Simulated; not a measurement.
Values are calculated unless marked as measured or tabulated.
Neutral rubidium, 37 electrons, occupied as [Kr] 5s1. Level of theory: non-relativistic Kohn-Sham, PBE, spin-polarised, spherical densities, point nucleus; open shells are filled with parallel spins first (spin-orbit coupling, left out, can overturn this in heavy ions); relativity is left out, which matters for an element this heavy (a radial shooting solver on a logarithmic mesh with Libxc functionals).

X-ray form factor f0, the Fourier transform of the density (f0(0) = 37):

| sin(theta)/lambda (1/angstrom) | f0 (electrons) |
|---|---|
| 0.05 | 35.977 |
| 0.1 | 33.910 |
| 0.15 | 31.639 |
| 0.2 | 29.314 |
| 0.25 | 27.089 |
| 0.3 | 25.094 |
| 0.4 | 21.857 |
| 0.5 | 19.303 |
| 0.6 | 17.073 |
| 0.8 | 13.173 |
| 1 | 10.178 |
| 1.25 | 7.799 |
| 1.5 | 6.487 |
| 2 | 5.109 |

Timing: the run behind this took 0.22 s of wall time on one thread (processor not recorded).
